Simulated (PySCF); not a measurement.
## Finite-field polarisability of Bi⁺ (bismuth, charge +1)

[Xe] 4f14 5d10 6s2 6p2, high-spin 3P determinant. All numbers are calculated (PySCF 2.14, a scalar-relativistic core potential, in def2-QZVPPD with the def2 core potential (60 electrons) (8s6p5d4f1g, 88 functions)). Frozen: 5s2 5p6 5d10. Energy changes in a uniform field (μhartree):

```
axis  F (au)        HF       MP2      CCSD   CCSD(T)
   x  0.0029  -101.962  -101.837  -101.898  -101.962
   x  0.0058  -407.902  -407.401  -407.643  -407.900
   y  0.0026   -99.196   -98.976   -99.182   -99.247
   y  0.0052  -396.975  -396.088  -396.911  -397.171
```

By symmetry the remaining axis equals y.

(1) Derive α along x at CCSD(T) from the two fields.

(2) And the mean polarisability at each level?

Spin-orbit coupling is strong in this species (close to jj coupling), so the high-spin LS determinant is a model state, not a physical level.

Answers

(1) With ΔE = −αF²/2 − γF⁴/24, α = −(16 ΔE(F) − ΔE(2F))/(6F²) = 24.25 bohr³.

(2) The components xx, yy, zz at CCSD(T) are 24.25, 29.36, 29.36, the third axis being equal by symmetry to one of the two computed. Means: HF 27.64, MP2 27.59, CCSD 27.64, CCSD(T) 27.65 bohr³.
